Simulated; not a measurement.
Isoelectronic series with 8 electrons, all held in the configuration [He] 2s2 2p4, which need not be the ground one along the series. All-electron calculation, Dirac Kohn-Sham, PBE, spin-unpolarised, spherical densities, finite nucleus; open shells fill j = l - 1/2 first; Fermi nuclear charge, rms radius of each element as measured or else 0.836 A^(1/3) + 0.57 fm. Program: a radial shooting solver on a logarithmic mesh with Libxc functionals. Total energies (hartree) and orbital eigenvalues (hartree):

| ion | E (hartree) | 2p3/2 | 2p1/2 | 2s1/2 |
|---|---|---|---|---|
| O | -75.00272 | -0.33123 | -0.33257 | -0.88037 |
| S8+ | -366.29927 | -13.19339 | -13.24848 | -15.04084 |
| Cr16+ | -885.86549 | -42.17290 | -42.53445 | -45.61007 |
| Ge24+ | -1639.06664 | -87.23457 | -88.53743 | -92.94917 |
| Zr32+ | -2634.13815 | -148.4655 | -151.9351 | -157.7605 |
| Cd40+ | -3882.55276 | -226.0016 | -233.7058 | -241.0505 |
| Ba48+ | -5399.7633 | -320.0224 | -335.1914 | -344.1946 |
| Gd56+ | -7206.2531 | -430.7519 | -458.1999 | -469.0377 |
| Hf64+ | -9329.2888 | -558.4587 | -605.1662 | -618.0586 |
| Hg72+ | -11805.4211 | -703.4582 | -779.4061 | -794.6131 |
| Ra80+ | -14684.0383 | -866.1139 | -985.5334 | -1003.290 |
| Cm88+ | -18035.2887 | -1046.836 | -1230.189 | -1250.635 |
| Rf96+ | -21958.8187 | -1246.083 | -1523.367 | -1546.043 |
| Cn104+ | -26605.1003 | -1464.358 | -1881.062 | -1903.664 |

Cost: 14 timed runs behind this needed 0.03 to 0.04 s of wall time each (median 0.03 s), on one thread (processor not recorded).
